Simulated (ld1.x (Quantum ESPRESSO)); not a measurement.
## curium (Cm), PAW: configuration errors across variants

ld1.x (Quantum ESPRESSO) 7.5 input, shortened:

```
&input
   title='Cm', zed=96., rel=1, dft='PW91', iswitch=3,
   config='[Rn] 5f7 6d1 7s2 7p0'
 /
 &inputp
   pseudotype=3, lpaw=.true., tm=.true., lloc=-2, rcloc=2.50,
   nlcc=.true., new_core_ps=.true., rcore=1.15,
   which_augfun='PSQ', rmatch_augfun=1.20
 /
8
6S  1  0   2.00   0.00  1.70  2.10  0.0
7S  2  0   2.00   0.00  1.70  2.10  0.0
6P  2  1   6.00   0.00  2.35  2.45  0.0
7P  3  1   0.00   0.00  2.35  2.45  0.0
6D  3  2   1.00   0.00  2.15  2.90  0.0
6D  3  2   0.00   1.40  2.15  2.90  0.0
5F  4  3   7.00   0.00  1.25  1.40  0.0
5F  4  3   0.00   0.45  1.25  1.40  0.0
 &test
   configts(1)='5f7 6s2 6p6 6d1 7s2 7p0'
 /
```

All-electron excitation energies from the reference (eV): (1) 5f7 6s2 6p6 6d1 7s1 7p0 7.191; (2) 5f7 6s2 6p6 6d1 7s0 7p0 20.057; (3) 5f7 6s2 6p6 6d0 7s0 7p0 38.880.

2 further variants failed, have other tests or too few solved ones, and are left out.

Errors AE − PS in meV (a dash: test not solved or not reliable):

```csv
change,(1),(2),(3),bound ghosts
base,-4.1,-11,-18,none
"waves 6s (bound): rcut 1.70, rcutus 2.06 bohr; 7s (bound): rcut 1.70, rcutus 2.06 bohr",-4.0,-11,-18,none
"waves 6s (bound): rcut 1.70, rcutus 2.74 bohr; 7s (bound): rcut 1.70, rcutus 2.74 bohr",-4.2,-11,-19,none
"waves 6s (bound): rcut 1.70, rcutus 3.02 bohr; 7s (bound): rcut 1.70, rcutus 3.02 bohr",–,–,–,none
```

(1) Give the same row for: waves 6s (bound): rcut 1.66, rcutus 1.76 bohr; 7s (bound): rcut 1.66, rcutus 1.76 bohr.

## Answers

(1) -4.0, -11, -18; bound ghosts: none.

Run times: 5 timed runs behind this took 4 to 5.5 s of wall time each (median 5.3 s), on one thread (processor not recorded).
